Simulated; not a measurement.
Polarisability of the terbium ion Tb3+, [Xe] 4f8, at imaginary frequency. Method: scalar-relativistic Kohn-Sham, LDA (Slater exchange, VWN5 correlation), spin-unpolarised, spherical densities, finite nucleus; Fermi nuclear charge, rms radius 5.06 fm; computed with a radial shooting solver on a logarithmic mesh with Libxc functionals. Response by self-consistent Sternheimer equations with the Hartree and adiabatic LDA kernel, the relativistic mass of each level held fixed and spin-orbit coupling left out.

w (hartree)  alpha1(iw) (bohr^3)
0.00266                    5.660
0.0143                     5.659
0.0360                     5.650
0.0697                     5.624
0.118                      5.559
0.186                      5.428
0.280                      5.199
0.413                      4.844
0.605                      4.327
0.892                      3.602
1.35                       2.678
2.12                       1.701
3.59                      0.8919
6.94                      0.3599
17.5                     0.08638

Static values: alpha1 = 5.660 bohr^3 (0.8388 angstrom^3; uncoupled 10.98). C6 = 30.79, triple-dipole C9 = 119.9 atomic units. One-pole (London) frequency 4 C6 / (3 alpha1^2) = 1.281 hartree, against 1.271 for minus the highest occupied eigenvalue.

Cost: the calculation behind this took 0.7 s of wall time on one thread (processor not recorded).
